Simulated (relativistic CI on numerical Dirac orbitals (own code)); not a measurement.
## Electric-dipole lines of N3+

The calculated numbers come from this model: Dirac-Coulomb-Breit CI, separate exchange-only KLI orbitals for each configuration, model QED (radiative potential, 1s self-energy scaled to tabulated hydrogen-like ionisation energies), valence Slater integrals scaled by 0.85, P86 correlation estimate, and configurations built on the next ion tied to the tabulated ionisation energy (semi-empirical) (own radial code, finite nucleus).

Configuration list (outside the closed core 1s2): 2s2, 2s 3s, 2s 3p, 2s 2p, 2s 3d, 2s 4s, 2p2, 2p 3s, 2p 3p, 2s 4p, 2s 4d, 2s 4f, 3s2, 3s 3p, 3p2. Levels of other configurations are missing.

| λ computed (nm) | λ measured (nm) | Miss (%) | Lower | Upper | A (s⁻¹) | log gf | S velocity/length |
| --- | --- | --- | --- | --- | --- | --- | --- |
| 19.597 | 19.723 | +0.6 | 2s2 1S_0 [1] | 2s 4p 1P°_1 [39] | 7.12e+09 | -0.91 | 0.95 |
| 22.580 |  |  | 2s 2p 3P°_0 [2] | 2s 4d 3D_1 [40] | 4.78e+09 | -0.96 | 1.09 |
| 22.583 |  |  | 2s 2p 3P°_1 [3] | 2s 4d 3D_2 [41] | 6.45e+09 | -0.61 | 1.09 |
| 22.583 |  |  | 2s 2p 3P°_1 [3] | 2s 4d 3D_1 [40] | 3.58e+09 | -1.09 | 1.09 |
| 22.590 |  |  | 2s 2p 3P°_2 [4] | 2s 4d 3D_3 [42] | 8.59e+09 | -0.34 | 1.09 |
| 24.565 | 24.721 | +0.6 | 2s2 1S_0 [1] | 2s 3p 1P°_1 [16] | 1.14e+10 | -0.51 | 0.98 |
| 26.003 | 26.045 | +0.2 | 2s 2p 1P°_1 [5] | 2s 4d 1D_2 [47] | 1.06e+10 | -0.27 | 0.99 |
| 28.461 | 28.342 | -0.4 | 2s 2p 3P°_0 [2] | 2s 3d 3D_1 [17] | 1.98e+10 | -0.14 | 0.81 |
| 28.466 | 28.346 | -0.4 | 2s 2p 3P°_1 [3] | 2s 3d 3D_2 [18] | 2.68e+10 | 0.21 | 0.81 |
| 28.466 | 28.347 | -0.4 | 2s 2p 3P°_1 [3] | 2s 3d 3D_1 [17] | 1.49e+10 | -0.27 | 0.81 |
| 28.476 |  |  | 2s 2p 3P°_2 [4] | 2s 3d 3D_3 [19] | 3.56e+10 | 0.48 | 0.81 |
| 28.477 | 28.358 | -0.4 | 2s 2p 3P°_2 [4] | 2s 3d 3D_2 [18] | 8.91e+09 | -0.27 | 0.81 |
| 32.429 | 32.250 | -0.6 | 2s 2p 3P°_0 [2] | 2s 3s 3S_1 [11] | 1.52e+09 | -1.14 | 0.55 |
| 32.435 | 32.257 | -0.6 | 2s 2p 3P°_1 [3] | 2s 3s 3S_1 [11] | 4.56e+09 | -0.67 | 0.55 |
| 32.450 | 32.272 | -0.5 | 2s 2p 3P°_2 [4] | 2s 3s 3S_1 [11] | 7.61e+09 | -0.44 | 0.55 |
| 33.494 | 33.505 | 0.0 | 2s 2p 1P°_1 [5] | 2s 3d 1D_2 [20] | 2.60e+10 | 0.34 | 0.77 |
| 76.110 | 76.515 | +0.5 | 2s2 1S_0 [1] | 2s 2p 1P°_1 [5] | 2.47e+09 | -0.19 | 0.93 |
| 77.141 | 79.117 | +2.6 | 2s 3s 3S_1 [11] | 2s 4p 3P°_2 [38] | 3.68e+08 | -0.79 | 1.49 |
| 91.856 | 90.806 | -1.1 | 2s 3p 1P°_1 [16] | 2s 4d 1D_2 [47] | 1.42e+09 | -0.05 | 1.22 |
| 105.61 | 103.62 | -1.9 | 2s 3d 3D_1 [17] | 2s 4f 3F°_2 [43] | 3.44e+09 | 0.46 | 0.95 |
| 105.61 | 103.61 | -1.9 | 2s 3d 3D_2 [18] | 2s 4f 3F°_3 [44] | 3.64e+09 | 0.63 | 0.95 |
| 105.61 | 103.62 | -1.9 | 2s 3d 3D_2 [18] | 2s 4f 3F°_2 [43] | 6.38e+08 | -0.27 | 0.95 |
| 113.47 | 110.45 | -2.7 | 2s 3p 1P°_1 [16] | 2s 4s 1S_0 [33] | 1.43e+09 | -0.56 | 1.03 |
| 117.27 | 107.87 | -8.0 † | 2s 3d 1D_2 [20] | 2s 4f 1F°_3 [46] | 3.83e+09 | 0.74 | 0.91 |
| 337.03 | 347.97 | +3.2 | 2s 3s 3S_1 [11] | 2s 3p 3P°_2 [15] | 1.19e+08 | 0.01 | 0.92 |
| 337.44 | 348.40 | +3.2 | 2s 3s 3S_1 [11] | 2s 3p 3P°_1 [14] | 1.17e+08 | -0.22 | 0.92 |
| 337.56 | 348.59 | +3.3 | 2s 3s 3S_1 [11] | 2s 3p 3P°_0 [13] | 1.19e+08 | -0.69 | 0.92 |
| 509.15 | 638.25 | +25.4 | 2s 3s 1S_0 [12] | 2s 3p 1P°_1 [16] | 2.84e+07 | -0.48 | 0.93 |
| 663.71 | 835.41 | +25.9 | 2s 4s 1S_0 [33] | 2s 4p 1P°_1 [39] | 4.24e+07 | -0.08 | 0.75 |
| 748.48 | 711.13 | -5.0 | 2s 3p 3P°_1 [14] | 2s 3d 3D_2 [18] | 7.78e+06 | -0.49 | 0.72 |

Wavelengths are those in vacuum, and terms are leading LS components. Brackets give the number of a level in order of energy, since labels repeat. Lines are ranked by strength, with weight on those to low levels. Left out are lines of configurations that were not tied to measured data; lines across small gaps between configurations; lines whose two gauges differ by over a factor of 2; and lines with a level that could not be paired with a measured one, unless their gap is large beside the errors found. The table gives the 30 that rank highest among the others. Strong lines can therefore be missing, and weak ones appear. Only the lowest 48 of 58 levels were kept, so lines to higher ones, which can be the strongest, are missing. Levels whose partners in the same complex of configurations lie outside the list can be far off, and so can their lines. Rates are taken at the computed energies, electric ones in the length gauge. A velocity-to-length ratio far from 1 marks an uncertain rate.

Some lines that rank lower, and whose computed interval differs from the measured one by 3.5 % or more:

```tsv
λ computed (nm)	λ measured (nm)	Miss (%)	Lower	Upper	A (s⁻¹)
81.410	84.621	+3.9	2s 3s 1S_0 [12]	2s 4p 1P°_1 [39]	2.84e+08
115.44	119.56	+3.6	2s 3d 3D_2 [18]	2s 4p 3P°_1 [37]	1.43e+08
115.45	119.54	+3.5	2s 3d 3D_1 [17]	2s 4p 3P°_0 [36]	1.91e+08
748.04	710.52	-5.0	2s 3p 3P°_0 [13]	2s 3d 3D_1 [17]	5.88e+06
748.64	711.32	-5.0	2s 3p 3P°_1 [14]	2s 3d 3D_1 [17]	4.32e+06
750.48	712.92	-5.0	2s 3p 3P°_2 [15]	2s 3d 3D_2 [18]	2.62e+06
```

The measured wavelength is the one that follows from the two measured levels. The miss is the computed interval less the measured one, in per cent of the measured one, so a positive miss means too short a wavelength. Of the 36 lines shown, 31 have both levels paired with measured ones; the size of their miss is 1.9 % in the median and 25.9 % at most. For the 30 without † the median is 1.9 % and the largest 25.9 %. Even a pair in which no doubt was found can be wrongly paired or wrongly tabulated, most likely where its miss stands apart from the others of its configuration. The computed wavelengths are no substitute for measured ones, and since a rate goes as the third or a higher power of the interval, an error in the interval enters the rate several times over. A blank means that a level of the line was not paired with a measured one, not that no measurement exists; such lines were not tested and can miss by more.

† marks a line with a level whose pairing or tabulated value may be wrong. The reasons (energies in cm⁻¹) are:
- 2s 4f 1F°_3 [46]: the tabulated value was read from a scan.

Configurations that consist of the next ion and one excited electron were tied to the ionisation energy of NIST ASD (77.4735 eV, measured). Levels on excited terms of the next ion carry the error of that term, and the other configurations are not tied. Rates follow the energies as ν³ (E1, M1) or ν⁵ (E2), so rates, branching and lifetimes can be off by large factors. Over the whole run, shown here or not, 41 excited levels up to 521863 cm⁻¹ could be paired with measured ones (the extract of the measured tables used here holds 51 up to that energy). Computed and measured energies differ by 1754 cm⁻¹ on average and 9421 at most. Of these pairs 2 are doubtful; for the other 39 the mean difference is 1432 cm⁻¹ and the largest 4186. Levels without a partner can miss by more.

The 5 pairs that miss most, in cm⁻¹ above the ground level. Purity is the weight of the leading LS term in the computed level. A pair is called doubtful where the pairing or the tabulated value may be wrong.

```csv
Level,Measured,Computed,Miss,Purity (%),Paired by,Pairing
2p2 1D_2,188882,192777,+3894,99,term,no doubt found
2p 3p 3S_1,498046,488625,-9421,77,term,doubtful: the tabulated value was read from a scan
2s 4p 1P°_1,507028,510283,+3255,95,term,no doubt found
2p 3p 1S_0,515570,519756,+4186,75,term,no doubt found
2s 4f 1F°_3,521863,515218,-6645,100,term,doubtful: the tabulated value was read from a scan
```

Measured levels: Moore, Selected Tables of Atomic Spectra, NSRDS-NBS 3, section 4. The table was read from a scan.

Run time: the run behind this took 1.7 s on one thread (processor not recorded).
